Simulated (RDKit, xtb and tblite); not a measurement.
Conformational energy of SMILES COCC(C)C (C5H12O), singlet. Scanned: dihedral C1–O2–C3–C4 and dihedral O2–C3–C4–C5; all other coordinates were relaxed at GFN2-xTB. Heavy atoms are numbered in the order of the SMILES COCC(C)C, hydrogens after them in the order of the atoms that carry them; the mirror image has the same energies with the sign of each dihedral reversed.

GFN2-xTB (xtb and tblite); MMFF94 // GFN2-xTB (RDKit); UFF // GFN2-xTB (RDKit).

Energies in kcal/mol at chosen points (x: dihedral C1–O2–C3–C4 (°); y: dihedral O2–C3–C4–C5 (°)), relative to x = 180, y = 60:

```tsv
method	(-150, 60)	(-60, 180)	(-30, -150)	(150, 90)	(30, -30)	(-120, 60)	(180, 60)
GFN2-xTB	0.9	0.2	9.0	1.9	11.9	1.7	0.0
MMFF94	1.4	2.1	14.3	3.4	17.3	2.7	0.0
UFF	1.5	4.5	22.8	3.8	31.3	2.6	0.0
```
